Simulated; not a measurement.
Species: the seaborgium ion Sg61+. Configuration: [Kr] 4d9.

Method: Dirac Kohn-Sham, LDA (Slater exchange, Perdew-Wang correlation), spin-unpolarised, spherical densities, finite nucleus; open shells are shared between the two j in proportion to 2j + 1; Fermi nuclear charge, rms radius 5.97 fm (estimated from 0.836 A^(1/3) + 0.57 fm); computed with a radial shooting solver on a logarithmic mesh with Libxc functionals.

Energy parts (hartree):
total: -37809.8751
kinetic: 51916.7601
electron-nucleus: -96448.9716
Hartree: 7185.2840
exchange-correlation: -462.9476

Orbitals (lengths in bohr, moments of r in powers of bohr; <r^-3> diverges for s and p1/2):
orbital	occ.	eigenvalue (hartree)	<r^-3>	<r>	small-component weight
1s1/2	2	-6189.517	-	0.01089	1.79e-01
2s1/2	2	-1325.441	-	0.04472	4.35e-02
2p1/2	2	-1291.656	-	0.03523	4.40e-02
2p3/2	4	-998.9302	59900	0.04756	3.45e-02
3s1/2	2	-439.3097	-	0.1168	1.54e-02
3p1/2	2	-423.4614	-	0.1085	1.55e-02
3p3/2	4	-352.2455	16260	0.1296	1.28e-02
3d3/2	4	-327.8259	2923	0.1108	1.26e-02
3d5/2	6	-314.7573	2045	0.1167	1.20e-02
4s1/2	2	-198.2590	-	0.2387	6.72e-03
4p1/2	2	-190.9363	-	0.2332	6.65e-03
4p3/2	4	-167.5957	5587	0.2657	5.71e-03
4d3/2	3.6	-156.5079	1014	0.2530	5.51e-03
4d5/2	5.4	-152.1884	693.0	0.2613	5.31e-03

The highest occupied level is 4d5/2 at -4141.3 eV. Summed over all electrons, <r^2> = 1.570 bohr^2, which gives a Langevin (diamagnetic) susceptibility term of -1.24 x 10^-6 cm^3/mol. The density falls to 0.001 e/bohr^3 at r = 0.75 bohr.

Timing: the run behind this needed 0.1 s on one thread (processor not recorded).
